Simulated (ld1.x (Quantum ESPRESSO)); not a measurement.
## PBE ultrasoft dataset for francium, scalar-relativistic all-electron reference.

```
Element                 : francium (Fr)
Generator               : ld1.x (Quantum ESPRESSO) 7.5
Type                    : ultrasoft
Functional              : PBE
Relativity              : scalar-relativistic
Frozen core             : [Xe] 4f14 5d10
Valence charge          : 9
Reference configuration : 6s2 6p6 7s1 7p0
Partial waves           : 6s (bound): rcut 2.55, rcutus 2.85 bohr; 7s (bound): rcut 2.55, rcutus 2.85 bohr; 6p (bound): rcut 3.05, rcutus 3.85 bohr; 7p (bound, empty): rcut 3.05, rcutus 3.85 bohr; 6d channel at 0.05 Ry: rcut 3.05, rcutus 4.00 bohr; 6d channel at 2.1 Ry: rcut 3.05, rcutus 4.00 bohr
Local potential         : all-electron potential smoothed inside 3.55 bohr (lloc = -1)
Core correction         : none
Augmentation charge     : built from norm-conserving waves at rcut, not smoothed further
```

All-electron outer shells of the reference configuration (PBE, scalar-relativistic, ld1.x):

| shell | level (eV) | outermost node (bohr) | outermost maximum (bohr) |
| --- | --- | --- | --- |
| 5d | -57.62 | 0.47 | 0.90 |
| 6s | -28.45 | 0.88 | 1.58 |
| 6p | -12.21 | 1.01 | 1.93 |
| 7s | -2.17 | 2.12 | 4.58 |
| 7p | -0.61 | 2.81 | 7.00 |

**Question.** Does this generation succeed?

**Answer.** No. ld1.x (Quantum ESPRESSO) 7.5 stopped with "chargeps: negative rho": the pseudo-density turned negative during the self-consistent test, most likely because a state had been found with a wrong node count and its wave set to zero before. Before that it printed "Warning: n=1, l=0 expected 0 nodes, found 1".

The run behind this lasted 0.65 s of wall time on one thread (processor not recorded).
